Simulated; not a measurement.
## Relaxing a trial structure of CH8Al2Si

The starting geometry of this gas-phase singlet was optimised with GFN2-xTB.

```tsv
atom	x (Å)	y (Å)	z (Å)
C	0.6838	-0.5214	-1.0591
Al	0.9242	0.7219	0.4962
Al	-1.1107	0.3411	-1.1725
Si	1.5800	-0.2925	-2.7313
H	2.0813	1.5911	1.0663
H	-0.3815	0.5868	1.4069
H	0.8095	-1.5734	-0.7561
H	-0.8189	1.9061	-0.9223
H	-2.5677	-0.0052	-1.5926
H	1.2547	1.0394	-3.2694
H	3.0367	-0.4319	-2.6009
H	1.1299	-1.3056	-3.6983
```

Task: Predict what becomes of its bonds when it is optimised with r2SCAN-D4/def2-SVP.

Result: New bonds form, giving a structure with H6 bridging Al2 and Al3, H8 bridging Al3 and Al2, given below by its coordinates. Distances that change by over a tenth: Al2–Al3 (2.66 → 2.34 Å), Al2–H6 (1.60 → 1.79 Å), Al3–H8 (1.61 → 1.79 Å). Contacts that close: Al2–H8 (2.54 → 1.79 Å), Al3–H6 (2.69 → 1.79 Å).

The energy falls by 0.51 eV over 14 steps:

| step | E − E(last) (eV) |
| --- | --- |
| 1 | 0.513 |
| 2 | 0.359 |
| 4 | 0.284 |
| 5 | 0.267 |
| 7 | 0.147 |
| 8 | 0.029 |
| 10 | 0.001 |
| 11 | 0.000 |
| 13 | 0.000 |
| 14 | 0.000 |

Final geometry (Å):

```xyz
12

C     0.7397   -0.5136   -1.1077
Al    0.8540    0.9400    0.2324
Al   -1.0879    0.2057   -0.8540
Si    1.5919   -0.3432   -2.7490
H     1.7611    1.7868    1.2039
H    -0.7088    0.3631    0.8887
H     0.8946   -1.5299   -0.6971
H    -0.3363    1.8222   -0.7633
H    -2.6132    0.1328   -1.2439
H     1.3644    1.0414   -3.2866
H     3.0766   -0.5449   -2.6724
H     1.0852   -1.3038   -3.7841
```

Frequencies at the end are all real (lowest 108 cm⁻¹). Run with an electronic-structure code, 21 s on 2 threads of Intel(R) Xeon(R) 6975P-C (Granite Rapids) (shared host).
